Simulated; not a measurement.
A set of 12 reactions (β-hydride elimination), with CCSD(T)/CBS values in kJ/mol:

```tsv
reaction	ΔE
`COBF` → `BF` + `C=O`	261.6
`CO[SiH2]F` → `F[SiH3]` + `C=O`	221.5
`CO[Si](O)(Cl)Cl` → `O[SiH](Cl)Cl` + `C=O`	220.7
`C[CH2][InH][CH](C)C` → `C[CH2][InH2]` + `C=CC`	104.4
`CO[SiH](O)[SiH2]O` → `O[SiH2][SiH2]O` + `C=O`	213.1
`CO[SiH2]BO` → `OB[SiH3]` + `C=O`	199.7
`CN[SiH](C)F` → `C[SiH2]F` + `C=N`	196.7
`CC[BH][AlH][CH3]` → `[BH2][AlH][CH3]` + `C=C`	138.7
`C[CH](C)[InH][CH](C)C` → `C[CH](C)[InH2]` + `C=CC`	105.2
`CO[Si](F)(F)S` → `F[SiH](F)S` + `C=O`	224.0
`BB(Cl)OC` → `BBCl` + `C=O`	242.9
`C[N](C)[AlH][SH]` → `[AlH2][SH]` + `C=NC`	200.9
```

Calculated with an electronic-structure code (gas phase, PBE0-D4/def2-TZVP geometries, no zero-point term in ΔE). CCSD(T)/CBS is the MP2 limit (def2-TZVPP, def2-QZVPP) plus CCSD(T) − MP2 in def2-TZVPP, frozen cores. This one scheme is used for every species. Functionals use def2-TZVPP. B3LYP here is the variant with VWN-RPA as its local correlation; programs differ in this. def2 core potentials past Kr. For In outer-core shells are correlated without core-valence functions, which leaves a few kJ/mol of doubt a bond. Each species was taken in one conformer, which may not be the lowest.

Q: Give the mean, mean absolute and largest difference (level minus CCSD(T)/CBS, kJ/mol) for: PBE-D4, r2SCAN-D4, PBE0-D4, ωB97X-V, B2PLYP, B3LYP, HF/def2-TZVPP, MP2/def2-TZVPP, SCS-MP2/def2-TZVPP, CCSD/def2-TZVPP, CCSD(T)/def2-TZVPP, MP2/def2-QZVPP, SCS-MP2/def2-QZVPP, HF/CBS(def2). (Best estimate.)

A: the program gave:
| level | mean | mean absolute | largest |
| --- | --- | --- | --- |
| PBE-D4 | -3.5 | 6.4 | 14.0 |
| r2SCAN-D4 | 5.0 | 6.8 | 12.5 |
| PBE0-D4 | 8.5 | 8.5 | 21.4 |
| ωB97X-V | 2.3 | 3.2 | 10.9 |
| B2PLYP | -12.4 | 12.4 | -20.4 |
| B3LYP | -22.9 | 22.9 | -37.3 |
| HF/def2-TZVPP | -29.5 | 29.5 | -55.5 |
| MP2/def2-TZVPP | 5.9 | 5.9 | 11.4 |
| SCS-MP2/def2-TZVPP | -7.6 | 7.6 | -11.1 |
| CCSD/def2-TZVPP | -6.1 | 6.1 | -9.8 |
| CCSD(T)/def2-TZVPP | -5.5 | 5.5 | -7.9 |
| MP2/def2-QZVPP | 9.2 | 9.2 | 14.1 |
| SCS-MP2/def2-QZVPP | -4.5 | 4.5 | -8.2 |
| HF/CBS(def2) | -29.2 | 29.2 | -56.1 |

The largest T1 diagnostic in the set is 0.015, for `C=O` (customary mark 0.02).

CCSD(T)/CBS is a level of theory with its own doubt, and the functionals carry their triple-zeta basis error, so these figures describe this set and don't rank the functionals.

Wall-clock times of runs on species here (4 to 22 atoms): PBE-D4/def2-TZVPP single point (29 runs), 0.4 to 14 s each on 2 to 4 threads, plus one NVIDIA H100 GPU for 5 of the runs; wB97X-V/def2-TZVPP single point (29 runs), 0.95 to 18 s each on 2 to 4 threads, plus one NVIDIA H100 GPU for 5 of the runs; MP2/def2-QZVPP single point (22 runs), 2.8 to 46 s each on 2 to 4 threads, plus one NVIDIA H100 GPU for 6 of the runs; PBE0-D4/def2-TZVP vibrational analysis (20 runs), 2.1 s to 10 min each on 2 to 4 threads. They ran on various AMD EPYC and Arm Neoverse processors (where recorded). Some hosts and some GPUs were shared with other jobs. The program was a development build.
